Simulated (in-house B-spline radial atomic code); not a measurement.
A calculation on Pa⁺: its settings, and results tabulated from the run. Level of theory: scalar-relativistic (X2C) B97-1, spin-polarised, spherical fractional occupations, Fermi nucleus of rms radius 5.69952 fm; calculated with a radial B-spline atomic code at the basis-set limit.

Command:
```bash
python run_scf.py task.json out
```
Settings (nuclear radius in fm, mass in u):
```
Z                91
configuration    [Rn] 5f2 7s2
hamiltonian      x2c
method           b97_1
spin_polarised   True
nucleus          fermi
rms_radius       5.69952
atomic_mass      231.03588
speed_of_light   137.035999084
```

Output (hartree, bohr):
```
 radial grid: 80 intervals, B-splines of order 8, outer radius 60 bohr

 iter        energy (Eh)    residual
    1      -27209.563287    1.36e+00
    2      -27212.962035    2.06e-01
    3      -27214.389998    5.23e-02
    4      -27214.515315    1.93e-02
    5      -27214.526767    8.46e-03
    6      -27214.529253    2.35e-03
    7      -27214.529374    7.74e-04
    8      -27214.529399    1.93e-04
    9      -27214.529400    1.13e-05
   10      -27214.529400    1.04e-06
   11      -27214.529400    6.50e-08

 total energy                    -27214.52940
 kinetic                           33143.2556
 electron-nucleus                 -70068.2591
 Hartree                           10185.8842
 exact exchange                      -98.2089
 exchange-correlation               -377.2012

 orbital      occ     eigenvalue          <r>       <r^2>       <1/r>       r_max
 1s up      1.000     -4137.5584    0.0129413 0.000241606     138.503    0.007216
 1s down    1.000     -4137.5584    0.0129413 0.000241606     138.503    0.007216
 2s up      1.000      -771.8044    0.0572517  0.00395707     33.0849      0.0489
 2s down    1.000      -771.8044    0.0572516  0.00395707     33.0849      0.0489
 2p up      3.000      -648.8983    0.0533009   0.0034993      24.409     0.04099
 2p down    3.000      -648.8983    0.0533009  0.00349929      24.409     0.04099
 3s up      1.000      -195.0178     0.149596   0.0257714     11.6893      0.1391
 3s down    1.000      -195.0115     0.149593   0.0257707     11.6895      0.1391
 3p up      3.000      -160.5253     0.153067   0.0273065     9.42934      0.1409
 3p down    3.000      -160.5186     0.153065   0.0273057     9.42954      0.1409
 3d up      5.000      -127.8285     0.140195   0.0229871      8.5445      0.1154
 3d down    5.000      -127.8225     0.140191   0.0229858     8.54471      0.1154
 4s up      1.000       -49.8561     0.325861    0.120008      4.9031      0.3103
 4s down    1.000       -49.8518     0.325869    0.120013     4.90281      0.3103
 4p up      3.000       -38.4680     0.349035    0.138519     4.10594      0.3296
 4p down    3.000       -38.4641     0.349038    0.138519     4.10577      0.3296
 4d up      5.000       -26.1664     0.364165    0.152735     3.64746      0.3342
 4d down    5.000       -26.1621     0.364156    0.152721     3.64738      0.3342
 5s up      1.000       -11.3186     0.684185    0.523292     2.12505      0.6482
 5s down    1.000       -11.2978     0.683519     0.52223     2.12762      0.6479
 5p up      3.000        -7.7795     0.766725    0.659837     1.78429      0.7167
 5p down    3.000        -7.7502     0.765551    0.657761     1.78749      0.7162
 4f up      7.000       -13.3481     0.362346    0.153956     3.28588      0.2909
 4f down    7.000       -13.3403     0.362349    0.153943     3.28567      0.2909
 5d up      5.000        -3.8219      0.90913     0.93902     1.45552      0.8171
 5d down    5.000        -3.7773     0.906806    0.934236     1.45988      0.8157
 6s up      1.000        -2.0509      1.51069     2.54694    0.887885       1.388
 6s down    1.000        -2.0047      1.51589     2.56558    0.884107        1.39
 6p up      3.000        -1.1655      1.83419     3.77843    0.706437       1.641
 6p down    3.000        -1.1286      1.84873     3.84123    0.699727       1.647
 5f up      2.000        -0.3326        1.564     3.05792    0.861386       1.119
 7s up      1.000        -0.3743      3.77831     15.9327    0.334057       3.376
 7s down    1.000        -0.3687      3.81409     16.2298    0.330371       3.411
```

Run time, properties included: 0.69 s on 1 thread of Arm Neoverse V2, with other jobs on the host.

Caution: exact exchange at fractional occupations of open shells leaves self-interaction of up to several eV.

One-electron X2C: radii and densities carry no picture-change correction, so inner-shell <1/r> comes out high (for 1s by about 2 % at Z = 33, 5 % at 54, 10 % at 75, 30 % at 118) and <r> low.
